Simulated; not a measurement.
Reactions of C2H4BrNSi (`BrC[SiH]1C=N1`).

Gas-phase electronic energies from the program, PBE0-D4/def2-TZVP geometries. CCSD(T)/CBS adds triple-zeta CCSD(T) − MP2 to the extrapolated MP2 energy (def2 sets, frozen cores). This one scheme is used for every species, atoms too. DFT in def2-TZVPP. Open shells (•) are unrestricted, without spin–orbit coupling. Spin–orbit coupling would lower the free atoms: a little for C, Si; clearly for Br. For Br outer-core shells are correlated without core-valence functions, so the limit isn't a true one: a few kJ/mol of doubt a bond, and 10 to 20 or more in all where bonds break to atoms. Scalar relativity is left out up to krypton. One conformer a species, not always the lowest.

```json
{"reaction": "`BrC[SiH]1C=N1` → Br• + 2 C• + 4 H• + N• + Si•", "CCSD/CBS(def2) (kJ/mol)": "3151", "PBE-D4 (kJ/mol)": "3330", "MP2/CBS(def2) (kJ/mol)": "3300"}
{"reaction": "`BrC[SiH]1C=N1` + H–F → `F[SiH]1C=N1` + `CBr`", "CCSD/CBS(def2) (kJ/mol)": "-137", "PBE-D4 (kJ/mol)": "-124", "MP2/CBS(def2) (kJ/mol)": "-129"}
{"reaction": "`BrC[SiH]1C=N1` + CH₃OH → `CO[SiH]1C=N1` + `CBr`", "CCSD/CBS(def2) (kJ/mol)": "-101", "PBE-D4 (kJ/mol)": "-88", "MP2/CBS(def2) (kJ/mol)": "-98"}
{"reaction": "`BrC[SiH]1C=N1` + `C[SiH3]` → `C[SiH2][SiH]1C=N1` + `CBr`", "CCSD/CBS(def2) (kJ/mol)": "-7", "PBE-D4 (kJ/mol)": "-24", "MP2/CBS(def2) (kJ/mol)": "-5"}
{"reaction": "`BrC[SiH]1C=N1` + H₂ → `C[SiH]1C=N1` + HBr", "CCSD/CBS(def2) (kJ/mol)": "-90", "PBE-D4 (kJ/mol)": "-82", "MP2/CBS(def2) (kJ/mol)": "-80"}
{"reaction": "`BrC[SiH]1C=N1` + HBr → `Br[SiH]1C=N1` + `CBr`", "CCSD/CBS(def2) (kJ/mol)": "-97", "PBE-D4 (kJ/mol)": "-93", "MP2/CBS(def2) (kJ/mol)": "-100"}
{"reaction": "`BrC[SiH]1C=N1` + H₂O → `O[SiH]1C=N1` + `CBr`", "CCSD/CBS(def2) (kJ/mol)": "-104", "PBE-D4 (kJ/mol)": "-92", "MP2/CBS(def2) (kJ/mol)": "-99"}
{"reaction": "`BrC[SiH]1C=N1` → `Br[SiH]1C=N1` + `[CH2]` (triplet)", "CCSD/CBS(def2) (kJ/mol)": "311", "PBE-D4 (kJ/mol)": "334", "MP2/CBS(def2) (kJ/mol)": "333"}
{"reaction": "`BrC[SiH]1C=N1` + NH₃ → `N[SiH]1C=N1` + `CBr`", "CCSD/CBS(def2) (kJ/mol)": "-66", "PBE-D4 (kJ/mol)": "-54", "MP2/CBS(def2) (kJ/mol)": "-63"}
```

(1) Give the CCSD(T)/CBS values in the same order. (An estimate is asked.)

Largest T1 diagnostic: 0.016, for `C[SiH2][SiH]1C=N1`.

## Answers

(1) The calculation gave: 3223, -131, -97, -9, -85, -96, -99, 324, -62 kJ/mol.

Wall times of runs on species here (2 to 12 atoms): PBE-D4/def2-TZVPP single point (17 runs), 0.1 to 2.5 s each; PBE0-D4/def2-TZVPP single point (17 runs), 0.05 to 3.3 s each; CCSD(T)/def2-TZVPP single point (17 runs), 0.1 s to 2.3 min each; PBE0-D4/def2-TZVP relaxation (17 runs), 0.15 to 63 s each; PBE0-D4/def2-TZVP vibrational analysis (14 runs), 0.15 s to 1.7 min each. They ran on 2 to 4 threads of various AMD EPYC, Arm Neoverse and Intel Xeon processors (where recorded). Some hosts were shared with other jobs. The program was a development build.
